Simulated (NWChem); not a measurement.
# AlNH5Cl; SMILES of its parts N.[AlH2][Cl]

All runs: NWChem. Pople sets run with spherical d functions. Geometry: optimised at PBE0/def2-SVP. Gas phase, vertical. One conformer.

BHandHLYP/6-31+G*, TDA puts singlet state 3 at 7.35 eV with oscillator strength 0.115; the lowest singlet and triplet lie at 6.39 and 6.24 eV.

Q: Give the wavelength, the transition dipole and the radiative lifetime of that state in vacuum, and the vertical singlet-triplet gap.

A: 
1. λ = 1239.84/7.35 = 169 nm, or 59280 cm⁻¹.
2. f = (2/3) ΔE μ² in atomic units, so μ = √(1.5 f/ΔE) = 0.80 a.u. = 2.03 D.
3. τ = 1.499 s cm⁻² / (f ν²) = 3.7 ns, for a non-degenerate state that emits at the vertical energy; a higher state like this one mostly decays faster by other paths.
4. S1 − T1 = 0.15 eV; if both came from one orbital pair it would be twice their exchange integral.
